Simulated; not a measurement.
Ge5C⁻. Total charge -1; doublet. Geometry PBE-D4/def2-SVPD; atoms count from 1.

```xyz
6

Ge    1.2489    1.3315   -0.5240
Ge   -0.6769    0.2422   -1.7583
Ge    1.3564   -0.1520    1.5984
Ge   -1.0412    0.8727    0.8591
Ge   -1.2978   -1.6504   -0.1021
C     0.4106   -0.6440   -0.0731
```

The structure comes from a short search, and lower isomers may exist.

Q: Estimate the Mulliken populations from the PBE0/def2-SVP orbitals of the program.

A: 
```
atom  charge (e)  spin (α − β)
 Ge1       -0.07          0.12
 Ge2       -0.07          0.12
 Ge3       -0.04          0.41
 Ge4       -0.20         -0.03
 Ge5       -0.04          0.41
  C6       -0.58         -0.04
```
Mulliken values and Mayer orders depend strongly on the basis.

Q: Where does the spin sit?

A: Summed by element: Ge 1.04, C -0.04, of 1 unpaired in all. Largest on single atoms: Ge3 0.41, Ge5 0.41, Ge1 0.12.

Q: And the Mayer bond orders between bonded heavy atoms (over 0.3)?

A: Ge1–Ge2 0.61 (2.53 Å); Ge1–Ge3 0.64 (2.59 Å); Ge1–Ge4 0.60 (2.71 Å); Ge1–C6 0.55 (2.19 Å); Ge2–Ge4 0.60 (2.72 Å); Ge2–Ge5 0.64 (2.59 Å); Ge2–C6 0.55 (2.19 Å); Ge3–Ge4 0.54 (2.71 Å); Ge3–C6 0.90 (1.98 Å); Ge4–Ge5 0.54 (2.71 Å); Ge4–C6 0.51 (2.30 Å); Ge5–C6 0.90 (1.98 Å). Values over 0.3 also appear between atoms too far apart for a bond (Ge1–Ge5 0.34 at 3.94 Å; Ge2–Ge3 0.34 at 3.94 Å); they arise where an orbital or an unpaired electron spreads over both atoms.
